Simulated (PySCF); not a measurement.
The geometry has D3h symmetry (within 0.05 Å) and had no frequency check at the DFT level, so a distortion to lower symmetry isn't ruled out.

Excitations are Tamm–Dancoff values on a coarser integration grid. The basis has no diffuse functions, so Rydberg states are missing or too high.

Cartesian coordinates (Å):
```xyz
18

N     -0.4763    -3.8850    -1.3906
C      0.1232    -2.9012    -1.2462
C      0.8660    -1.6927    -1.0712
C      2.1838    -1.6116    -1.6183
N      3.2541    -1.5502    -2.0644
C      0.3247    -0.6346    -0.4017
C     -0.7561    -0.0542     0.3081
C     -2.0169    -0.1446     0.8212
C     -2.5962     0.9541     1.5282
N     -3.0709     1.8442     2.1032
C     -2.7825    -1.3414     0.6660
N     -3.4084    -2.3115     0.5421
C      0.4317     0.6888     0.0941
C      1.1513     1.8371     0.2508
C      2.4729     1.9470    -0.2819
N      3.5469     2.0409    -0.7131
C      0.5988     2.9531     0.9523
N      0.1542     3.8622     1.5214
```
Charge 0, multiplicity 1.

Task: What is the computed S1–T1 gap (TDA), S1 excitation (TDA) and HOMO (PBE-D3(BJ)/def2-SVP // B3LYP-D3(BJ)/def2-SVP in PySCF)?

Result: 
```json
{
  "S1–T1 gap (TDA)": "1.70 eV",
  "S1 excitation (TDA)": "3.11 eV",
  "HOMO": "-8.09 eV"
}
```
